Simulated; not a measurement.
Q: These are the eigenvalues of the occupied orbitals of an atom or ion with whole-number occupations (eV). All-electron calculation, non-relativistic Kohn-Sham, LB94 model potential, spin-polarised, spherical densities, point nucleus. Program: a radial shooting solver on a logarithmic mesh with Libxc functionals.

1s down: -119409.3
1s up: -119405.4
2s up: -27985.38
2s down: -27956.63
2p up: -27556.89
2p down: -27527.23

Which element is it, and in what charge state? The configuration may be excited. Open shells, if any, are filled with parallel spins first.

A: Z = 96, curium, charge +87: Cm87+ in [He] 2s2 2p5. The list shows which subshells hold electrons but not how many an open one holds; the 1s level, -4388.2 hartree, gives Z - s = 93.7 by -(Z - s)^2/2, which with screening narrows Z to a few neighbours, and the depths of the outer levels then fix element, charge and occupations together.

Timing: the run behind this took 0.08 s of wall time on one thread (processor not recorded).
